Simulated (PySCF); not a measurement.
Isomers of C7H13NO.

All values: PBE0/pcSseg-1 (PySCF) at GFN2-xTB geometries, gas phase, one conformer each.

Question: Rank by HOMO–LUMO gap, highest first.
A. `[CH2:1]=[N:2][C@@H:3]1[CH2:4][CH2:5][CH2:6][C@@H:7]1[O:8][CH3:9]` with C1–N2–C3–C4 -144°, C6–C7–O8–C9 71°, N2–C3–C4–C5 -80°, C3–C4–C5–C6 -15°, C4–C5–C6–C7 -12°, C5–C6–C7–O8 153°
B. `[CH2:1]=[CH:2][CH2:3][NH:4][C:5](=[O:6])[CH:7]([CH3:8])[CH3:9]` with C1–C2–C3–N4 127°, C2–C3–N4–C5 117°, C3–N4–C5–O6 3°, N4–C5–C7–C8 -132°
C. `[CH3:1][C@H:2]([C:3]#[N:4])[O:5][C:6]([CH3:7])([CH3:8])[CH3:9]` with C1–C2–O5–C6 -155°
D. `[CH3:1][CH2:2][CH2:3]/[CH:4]=[CH:5]\[C:6](=[O:7])[NH:8][CH3:9]` with C1–C2–C3–C4 -179°, C2–C3–C4–C5 -115°, C4–C5–C6–O7 -126°, C5–C6–N8–C9 178°
E. `[CH2:1]=[C:2]([CH3:3])[CH2:4][CH2:5][C:6](=[O:7])[NH:8][CH3:9]` with C1–C2–C4–C5 99°, C2–C4–C5–C6 -178°, C4–C5–C6–O7 -2°, C5–C6–N8–C9 179°
F. `[CH3:1][C:2](=[O:3])[NH:4][CH2:5][CH:6]1[CH2:7][CH2:8][CH2:9]1` with C1–C2–N4–C5 -176°, C2–N4–C5–C6 109°, N4–C5–C6–C7 74°, C5–C6–C7–C8 129°, C6–C7–C8–C9 -10°, C7–C8–C9–C6 10°, C5–C6–C9–C8 -130°

Answer: C (8.63 eV), F (8.06 eV), E (7.62 eV), B (7.24 eV), A (7.01 eV), D (6.80 eV).

Question: Rank by LUMO energy, highest first.
A. `[CH3:1][CH2:2][CH2:3]/[CH:4]=[CH:5]\[C:6](=[O:7])[NH:8][CH3:9]` with C1–C2–C3–C4 -179°, C2–C3–C4–C5 -115°, C4–C5–C6–O7 -126°, C5–C6–N8–C9 178°
B. `[CH3:1]/[CH:2]=[CH:3]\[CH2:4][CH2:5][NH:6][C:7]([CH3:8])=[O:9]` with C2–C3–C4–C5 90°, C3–C4–C5–N6 67°, C4–C5–N6–C7 106°, C5–N6–C7–C8 -177°
C. `[CH2:1]=[CH:2][CH2:3][NH:4][C:5](=[O:6])[CH:7]([CH3:8])[CH3:9]` with C1–C2–C3–N4 127°, C2–C3–N4–C5 117°, C3–N4–C5–O6 3°, N4–C5–C7–C8 -132°
D. `[CH2:1]=[C:2]([CH3:3])[CH2:4][CH2:5][C:6](=[O:7])[NH:8][CH3:9]` with C1–C2–C4–C5 99°, C2–C4–C5–C6 -178°, C4–C5–C6–O7 -2°, C5–C6–N8–C9 179°
E. `[CH3:1][C:2](=[O:3])[NH:4][CH2:5][CH:6]1[CH2:7][CH2:8][CH2:9]1` with C1–C2–N4–C5 -176°, C2–N4–C5–C6 109°, N4–C5–C6–C7 74°, C5–C6–C7–C8 129°, C6–C7–C8–C9 -10°, C7–C8–C9–C6 10°, C5–C6–C9–C8 -130°

Answer: E (0.91 eV), D (0.61 eV), B (0.30 eV), C (0.06 eV), A (-0.34 eV).

Question: Rank by dipole moment, highest first.
A. `[CH3:1][CH2:2][CH2:3]/[CH:4]=[CH:5]\[C:6](=[O:7])[NH:8][CH3:9]` with C1–C2–C3–C4 -179°, C2–C3–C4–C5 -115°, C4–C5–C6–O7 -126°, C5–C6–N8–C9 178°
B. `[CH2:1]=[N:2][C@@H:3]1[CH2:4][CH2:5][CH2:6][C@@H:7]1[O:8][CH3:9]` with C1–N2–C3–C4 -144°, C6–C7–O8–C9 71°, N2–C3–C4–C5 -80°, C3–C4–C5–C6 -15°, C4–C5–C6–C7 -12°, C5–C6–C7–O8 153°
C. `[CH2:1]=[C:2]([CH3:3])[CH2:4][CH2:5][C:6](=[O:7])[NH:8][CH3:9]` with C1–C2–C4–C5 99°, C2–C4–C5–C6 -178°, C4–C5–C6–O7 -2°, C5–C6–N8–C9 179°
D. `[CH2:1]=[CH:2][CH2:3][NH:4][C:5](=[O:6])[CH:7]([CH3:8])[CH3:9]` with C1–C2–C3–N4 127°, C2–C3–N4–C5 117°, C3–N4–C5–O6 3°, N4–C5–C7–C8 -132°

Answer: A (4.24 D), C (3.70 D), D (3.42 D), B (1.46 D).

All values together:

```tsv
SMILES	μ (D)	HOMO (eV)	LUMO (eV)	lowest IAO charge (e)	highest IAO charge (e)	lowest Hirshfeld charge (e)	highest Hirshfeld charge (e)
CCC/C=C\C(=O)NC	4.24	-7.15	-0.34	-0.503 (O)	+0.420 (C)	-0.294 (O)	+0.166 (C)
C=C(C)CCC(=O)NC	3.70	-7.01	0.61	-0.506 (O)	+0.429 (C)	-0.278 (O)	+0.175 (C)
C=N[C@@H]1CCC[C@@H]1OC	1.46	-6.98	0.03	-0.390 (O)	+0.157 (H)	-0.140 (O)	+0.051 (H)
CC(C)=C(C)CNC=O	3.69	-6.55	0.37	-0.495 (O)	+0.305 (C)	-0.275 (O)	+0.135 (H)
CC(=O)NCC1CCC1	3.75	-7.15	0.91	-0.506 (O)	+0.435 (C)	-0.294 (O)	+0.174 (C)
C[C@H](C#N)OC(C)(C)C	3.74	-8.05	0.58	-0.438 (C)	+0.240 (C)	-0.220 (N)	+0.096 (C)
C=CCNC(=O)C(C)C	3.42	-7.18	0.06	-0.514 (O)	+0.426 (C)	-0.281 (O)	+0.177 (C)
C/C=C\CCNC(C)=O	3.80	-7.01	0.30	-0.506 (O)	+0.435 (C)	-0.294 (O)	+0.175 (C)
```

Conformers: `[CH3:1][CH2:2][CH2:3]/[CH:4]=[CH:5]\[C:6](=[O:7])[NH:8][CH3:9]` with C1–C2–C3–C4 -179°, C2–C3–C4–C5 -115°, C4–C5–C6–O7 -126°, C5–C6–N8–C9 178°; `[CH2:1]=[C:2]([CH3:3])[CH2:4][CH2:5][C:6](=[O:7])[NH:8][CH3:9]` with C1–C2–C4–C5 99°, C2–C4–C5–C6 -178°, C4–C5–C6–O7 -2°, C5–C6–N8–C9 179°; `[CH2:1]=[N:2][C@@H:3]1[CH2:4][CH2:5][CH2:6][C@@H:7]1[O:8][CH3:9]` with C1–N2–C3–C4 -144°, C6–C7–O8–C9 71°, N2–C3–C4–C5 -80°, C3–C4–C5–C6 -15°, C4–C5–C6–C7 -12°, C5–C6–C7–O8 153°; `[CH3:1][C:2]([CH3:3])=[C:4]([CH3:5])[CH2:6][NH:7][CH:8]=[O:9]` with C2–C4–C6–N7 99°, C4–C6–N7–C8 -107°, C6–N7–C8–O9 -4°; `[CH3:1][C:2](=[O:3])[NH:4][CH2:5][CH:6]1[CH2:7][CH2:8][CH2:9]1` with C1–C2–N4–C5 -176°, C2–N4–C5–C6 109°, N4–C5–C6–C7 74°, C5–C6–C7–C8 129°, C6–C7–C8–C9 -10°, C7–C8–C9–C6 10°, C5–C6–C9–C8 -130°; `[CH3:1][C@H:2]([C:3]#[N:4])[O:5][C:6]([CH3:7])([CH3:8])[CH3:9]` with C1–C2–O5–C6 -155°; `[CH2:1]=[CH:2][CH2:3][NH:4][C:5](=[O:6])[CH:7]([CH3:8])[CH3:9]` with C1–C2–C3–N4 127°, C2–C3–N4–C5 117°, C3–N4–C5–O6 3°, N4–C5–C7–C8 -132°; `[CH3:1]/[CH:2]=[CH:3]\[CH2:4][CH2:5][NH:6][C:7]([CH3:8])=[O:9]` with C2–C3–C4–C5 90°, C3–C4–C5–N6 67°, C4–C5–N6–C7 106°, C5–N6–C7–C8 -177°.

Time and hardware: 8 timed runs behind this (PBE0/pcSseg-1 NMR shielding; inputs of 22 atoms) took 38 s to 1.8 min of wall time each (median 47 s), on one thread of Arm Neoverse V1 or Intel Xeon 6975P-C (where recorded). Some hosts were shared with other jobs.
